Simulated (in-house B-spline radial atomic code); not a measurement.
**Removing one electron from At-**

Closed shell [Xe] 4f14 5d10 6s2 6p6. Computed with an all-electron radial atomic-structure program (B-spline basis): Koopmans values of Dirac-Hartree-Fock plus a diagonal self-energy, in second order or with its direct term screened (direct RPA, with the hole-particle interaction, or full time-dependent Hartree-Fock), linearised in energy; no-pair Dirac-Coulomb Hamiltonian, finite nucleus. Shifts add to the Koopmans value (the ΔSCF shift is orbital relaxation alone); the final value takes TDHF screening with Breit and QED.

Command:
```bash
python run_mb.py task.json out
```
Settings (nuclear radius in fm, box in bohr, cutoff in hartree):
```
basis_form          2
Z                   85
core_configuration  [Xe] 4f14 5d10 6s2 6p6
rms_radius          5.53912
mass_number         210
speed_of_light      137.036
box_radius          64.98
lmax                7
intervals           68
virtual_cutoff      28900.0
```

Time taken, with all properties: 5.8 min on 1 thread of Arm Neoverse N1 (shared host).

Energies in eV:

| subshell | Koopmans | ΔSCF shift | second order | direct RPA | hole-particle | TDHF | Breit + QED | final |
| --- | --- | --- | --- | --- | --- | --- | --- | --- |
| 6p3/2 | 2.306 | -0.787 | ? | ? | ? | ? | ? | ? |

(1) What does the self-energy do to 6p3/2?

Results:

(1) It shifts the removal energy by 0.198 eV in second order, 0.363 with direct RPA, 0.065 with the hole-particle term and 0.067 with TDHF screening (quasi-particle weight 0.847); Breit and QED add 0.008 eV. The final value is 2.381 eV.
